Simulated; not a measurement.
Species: Cn. Configuration: [Rn] 5f14 6d10 7s2 (a chosen configuration; the ground configuration is not known). All-electron calculation, scalar-relativistic Kohn-Sham, LDA (Slater exchange, Perdew-Wang correlation), spin-polarised, spherical densities, finite nucleus; Fermi nuclear charge, rms radius 6.07 fm (estimated from 0.836 A^(1/3) + 0.57 fm); hard spherical wall at 2 bohr. Program: a radial shooting solver on a logarithmic mesh with Libxc functionals.

Radial electron density D(r) = 4 pi r^2 rho(r):

r (bohr),D(r) (e/bohr)
0.0006709,45.59
0.0007687,52.47
0.0008736,59.67
0.001001,68.09
0.001147,77.32
0.001303,86.70
0.001493,97.33
0.001711,108.5
0.001944,119.3
0.002228,130.9
0.002552,142.2
0.002901,152.2
0.003323,161.6
0.003807,169.2
0.004327,174.3
0.004958,177.0
0.00568,176.8
0.006455,173.8
0.007396,168.2
0.008473,161.0
0.00963,154.3
0.01103,149.0
0.01264,147.8
0.01437,152.0
0.01646,163.0
0.01886,180.1
0.02143,199.3
0.02455,218.7
0.02813,232.0
0.03197,234.8
0.03663,226.4
0.04197,209.9
0.0477,194.0
0.05465,185.9
0.06261,192.4
0.07116,209.6
0.08152,228.4
0.0934,233.6
0.1062,219.2
0.1216,190.2
0.1393,165.2
0.1584,159.4
0.1814,171.0
0.2079,182.5
0.2363,175.0
0.2707,144.4
0.3101,106.4
0.3524,82.02
0.4038,74.49
0.4626,76.58
0.5258,75.50
0.6024,66.45
0.6901,53.23
0.7844,42.33
0.8987,34.99
1.03,31.30
1.17,29.05
1.341,25.09
1.536,16.93
1.746,6.348

D(r) has 5 maxima, at r = 0.00524, 0.0310, 0.0905, 0.213, 0.485 bohr, and minima at 0.0122, 0.0551, 0.155, 0.407 bohr, inside which lie 1.78, 10.48, 30.30, 63.08 electrons.

The calculation behind this needed 0.48 s of wall time on one thread (processor not recorded).
